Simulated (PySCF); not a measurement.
Screening by computed properties: pick the candidate that meets the target.

Species are written as SMILES; each is one conformer at its optimised geometry, gas phase, non-relativistic unless stated; the electronic structure was computed with PySCF and density fitting.

Dipoles, sizes and rotational constants follow the conformer. The torsions of the flexible species, by atom-mapped SMILES:
- `[CH3:1][S:2][BH:3][S:4][CH3:5]`: C1–S2–B3–S4 0°, S2–B3–S4–C5 179°
- `[O:1]=[CH:2][c:3]1[p:4][cH:5][n:6][n:7]1[GeH3:8]`: O1–C2–C3–P4 179°
- `[GeH3:1][O:2][SiH2:3][O:4][c:5]1[cH:6][cH:7][cH:8][cH:9][cH:10]1`: Ge1–O2–Si3–O4 0°, O2–Si3–O4–C5 180°, Si3–O4–C5–C6 179°

The conformers of `C1C[C@H]2CCC[C@@H](C1)C2` aren't listed.

(1) Wanted: vertical ionisation energy above 9.1 eV (ΔSCF CAM-B3LYP/def2-SVPD) and lowest singlet excitation above 7 eV (TDDFT CAM-B3LYP/def2-SVPD), at PBE0-D3(BJ)/def2-SVP geometries. Which candidate meets both?
A. `O=Cc1pcn[n]1[GeH3]`
B. `[GeH3][O][SiH2]OC1=CC=CC=C1`
C. `C1C[C@H]2CCC[C@@H](C1)C2`
D. `CSBSC`

(2) Wanted: lowest triplet excitation (Tamm–Dancoff) below 4.2 eV (TDA CAM-B3LYP/def2-SVPD) and HOMO energy below -8.4 eV (CAM-B3LYP/def2-SVPD), at PBE0-D3(BJ)/def2-SVP geometries. Which candidate meets both?
A. `O=Cc1pcn[n]1[GeH3]`
B. `C1C[C@H]2CCC[C@@H](C1)C2`
C. `[GeH3][O][SiH2]OC1=CC=CC=C1`
D. `CSBSC`

## Answers

(1) C. Computed values:
```
                    species  vertical ionisation energy  lowest singlet excitation
[GeH3][O][SiH2]OC1=CC=CC=C1                     8.48 eV                    5.23 eV
                      CSBSC                     8.93 eV                    5.51 eV
         O=Cc1pcn[n]1[GeH3]                     9.33 eV                    3.95 eV
   C1C[C@H]2CCC[C@@H](C1)C2                     9.91 eV                    7.80 eV
```

(2) A. Computed values:
| species | lowest triplet excitation (Tamm–Dancoff) | HOMO energy |
| --- | --- | --- |
| O=Cc1pcn[n]1[GeH3] | 2.98 eV | -8.65 eV |
| [GeH3][O][SiH2]OC1=CC=CC=C1 | 4.03 eV | -7.87 eV |
| CSBSC | 4.39 eV | -8.16 eV |
| C1C[C@H]2CCC[C@@H](C1)C2 | 7.58 eV | -9.25 eV |

Cost: 4 timed runs behind this (TDDFT CAM-B3LYP/def2-SVPD; inputs of 12 to 25 atoms) needed 48 s to 11 min of wall time each, on one thread of various Arm Neoverse and Intel Xeon processors (where recorded). Some hosts were shared, so the times are rough.
